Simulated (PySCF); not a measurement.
All values below come from PBE-D3(BJ)/def2-TZVP // B3LYP-D3(BJ)/def2-TZVP (PySCF). Gas-phase values, no solvent. One relaxed conformer stands for a flexible species; it need not be the lowest. Delta-SCF ions had no search for a lower state. 

Reference species (SMILES): `NBCN` (neutral, multiplicity 1).

The HOMO is -4.97 eV and the vertical ionisation energy (Delta-SCF) is 8.68 eV.

Changed species: `NC(B)N`.

Give the shifts of the HOMO and vertical ionisation energy (Delta-SCF).

the HOMO drops by 0.47 eV, to -5.44 eV; the vertical ionisation energy (Delta-SCF) goes up by 0.15 eV, to 8.83 eV.
